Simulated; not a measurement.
Fm86+, configuration [Ne] 3s2 3p2. Method: scalar-relativistic Kohn-Sham, BLYP, spin-polarised, spherical densities, finite nucleus; open shells are filled with parallel spins first (spin-orbit coupling, left out, can overturn this in heavy ions); Fermi nuclear charge, rms radius 5.89 fm (estimated from 0.836 A^(1/3) + 0.57 fm); computed with a radial shooting solver on a logarithmic mesh with Libxc functionals.

Unscreened Slater integrals over Kohn-Sham orbitals (cm^-1). They are taken over the spin-up orbitals.

integral     value
F0(3p,3p)  1575100
F2(3p,3p)   779750
F0(3p,3s)  1591400
G1(3p,3s)  1032800
F0(3p,2p)  2087600
F2(3p,2p)   546150
G0(3p,2p)   223630
G2(3p,2p)   247630
F0(3p,2s)  2057300
G1(3p,2s)   181120
F0(3s,3s)  1612600
F0(3s,2p)  2097400
G1(3s,2p)   229310
F0(3s,2s)  2083200
G0(3s,2s)   187510
F0(2p,2p)  4217000
F2(2p,2p)  1974600
F0(2p,2s)  4070300
G1(2p,2s)  2390100
F0(2s,2s)  3997500

Derived for the open shells (J is the average intra-shell exchange parameter used in DFT+U). 3p: J = F2/5 = 156000 cm^-1.

Timing: the run behind this took 0.15 s on one thread (processor not recorded).
